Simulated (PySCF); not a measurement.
C₂H₇AlO, charge +1, doublet, at a GFN2-xTB geometry (such geometries of metal compounds can be far from the true shape) (a state made from the parent by changing its charge; the spin is typed, not shown lowest).

The PySCF input:
```python
from pyscf import gto, scf, cc

mol = gto.Mole()
mol.atom = '''
    Al    0.12779689   -0.03052487    0.08588032
    C    -1.51252269   -1.23402075   -0.00667546
    H    -1.27322400   -2.04556439   -0.69582901
    H    -2.36258910   -0.64733562   -0.35584040
    H    -1.66268311   -1.61638550    1.00500495
    C    -0.10781616    1.62104602   -1.08220245
    H     0.86563295    1.80676454   -1.54062769
    H    -0.38685379    2.44208149   -0.41975372
    H    -0.88151238    1.42220395   -1.82421624
    O     1.44302723   -0.34467359    0.96972339
    H     2.21768508   -0.52970412    1.49029835
'''
mol.basis = 'sto-3g'
mol.charge = 1
mol.spin = 1
mol.verbose = 4
mol.cart = True
mol.build()

mf = scf.UHF(mol)
mf.kernel()

mycc = cc.CCSD(mf)
mycc.kernel()
et = mycc.ccsd_t()
print('E(CCSD(T)) = %.10f' % (mycc.e_tot + et))
```

Task: Predict the SCF-reference <S^2> from CCSD(T)/STO-3G in PySCF.

Result: 0.833

Task: What SCF-reference Mulliken (on the basis functions themselves) charges in atom order does CCSD(T)/STO-3G give?

Result: Al1 1.15, C2 -0.30, H3 0.11, H4 0.11, H5 0.11, C6 -0.30, H7 0.11, H8 0.11, H9 0.11, O10 -0.52, H11 0.28

These values belong to the state on which the SCF converged, which isn't shown to be the lowest.
